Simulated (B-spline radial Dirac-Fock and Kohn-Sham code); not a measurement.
**The L3-M23M23 Auger spectrum of At¹⁴⁺**

System: astatine as At¹⁴⁺, configuration [Xe] 4f14 5d3.

These are calculated numbers from a B-spline atomic structure program; the model is Dirac-Fock (average of configuration) total-energy differences with a finite nucleus, the Breit interaction including its frequency dependence, and self-energy and vacuum-polarisation corrections. The two-hole levels come from diagonalising the Coulomb interaction among the jj configurations; intensities are independent-particle Coulomb rates. Kinetic energies are from the vacuum level. Correlation energy is missing from these numbers. Open outer shells are spectators and are not coupled to the holes.

| kinetic energy (eV) | J | leading jj holes (weight) | leading LS term (weight) | intensity (%) |
| --- | --- | --- | --- | --- |
| 5822.2 | 0 | M2M2 (1.00) | ³P0 (0.65) | 0.0 |
| 6417.3 | 2 | M2M3 (1.00) | ¹D2 (0.68) | 32.0 |
| 6428.7 | 1 | M2M3 (1.00) | ³P1 (1.00) | 14.1 |
| 6990.8 | 0 | M3M3 (1.00) | ¹S0 (0.65) | 12.7 |
| 7013.1 | 2 | M3M3 (1.00) | ³P2 (0.68) | 41.1 |

The strongest line, by its leading LS label ³P2, lies at 7013.1 eV. The mean weight of the leading component is 1.00 in jj and 0.73 in LS coupling, so jj labels describe these levels better.
